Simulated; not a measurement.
Correlation energies of C2H3F2Ga (`C=[CH][Ga]([F])[F]`) by basis set

```tsv
atom	x (Å)	y (Å)	z (Å)
C1	-0.514	-1.301	0.286
C2	0.354	-0.523	-0.355
Ga3	0.315	1.381	-0.111
F4	1.376	2.541	-0.866
F5	-0.846	2.149	0.944
H6	-1.264	-0.900	0.960
H7	-0.510	-2.381	0.163
H8	1.089	-0.965	-1.021
```

The species carries charge 0 and has multiplicity 1. Correlated methods include outer-core shells of Ga, which these sets cover unevenly. Scalar relativity is left out up to krypton. All single points use the PBE0-D4/def2-TZVP geometry. It is one conformer, not always the lowest. Frozen core, restricted reference, the Gaussian-basis code of the program.

```csv
basis,HF (Eh),MP2 corr.
def2-SVP,-2199.21028,-0.84296
def2-TZVPP,-2199.80222,-1.04169
def2-QZVPP,-2199.85580,-1.35747
```

Task: Estimate the CCSD correlation energy and the (T) correction in each basis where they were run (hartree).

Result: 
```json
{"basis": "def2-SVP", "CCSD corr.": "-0.85677", "(T)": "-0.02313"}
{"basis": "def2-TZVPP", "CCSD corr.": "-1.05045", "(T)": "-0.03944"}
```

Wall times of runs on this molecule (8 atoms): PBE0-D4/def2-SVP single point, 0.6 s; PBE0-D4/def2-QZVPP single point, 3.5 s; MP2/def2-QZVPP single point, 9.5 s; PBE0-D4/def2-TZVP vibrational analysis, 58 s. They ran on 4 threads of Intel Xeon 6975P-C. The hosts were shared, and the program was a development build.
